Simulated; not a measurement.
Question: All-electron atom: Fm50+ in [Kr] 4d10 4f4. Calculated with a radial shooting solver on a logarithmic mesh with Libxc functionals: scalar-relativistic Kohn-Sham, LB94 model potential, spin-polarised, spherical densities, finite nucleus; open shells are filled with parallel spins first (spin-orbit coupling, left out, can overturn this in heavy ions); Fermi nuclear charge, rms radius 5.89 fm (estimated from 0.836 A^(1/3) + 0.57 fm). Some entries of the table are withheld. Estimate them.

orbital  occ.  eigenvalue (Ry)  <1/r> (bohr^-1)
1s down     1        -10684.26            143.9
1s up       1        -10684.26            143.9
2s down     1        -2206.894            34.00
2s up       1        -2206.875            34.00
2p down     3        -1808.495            26.96
2p up       3        -1808.478            26.96
3s up       1        -699.0205            12.47
3s down     1        -698.9622            12.48
3p up       3        -590.0812            10.54
3p down     3        -589.9744            10.55
3d up       5        -508.3013            9.670
3d down     5        -508.2387            9.674
4s up       1              (1)            5.733
4s down     1              (2)            5.728
4p up       3        -260.6477              (3)
4p down     3        -259.9578              (4)
4d up       5        -228.6823            4.590
4d down     5        -228.0023            4.584
4f up       4              (5)            4.317
4f down     0              (6)            4.318

Answer: 
(1) 4s up eigenvalue (Ry): -298.3936
(2) 4s down eigenvalue (Ry): -297.6460
(3) 4p up <1/r> (bohr^-1): 4.993
(4) 4p down <1/r> (bohr^-1): 4.985
(5) 4f up eigenvalue (Ry): -199.5573
(6) 4f down eigenvalue (Ry): -198.8936

Timing: the calculation behind this needed 0.21 s of wall time on one thread (processor not recorded).
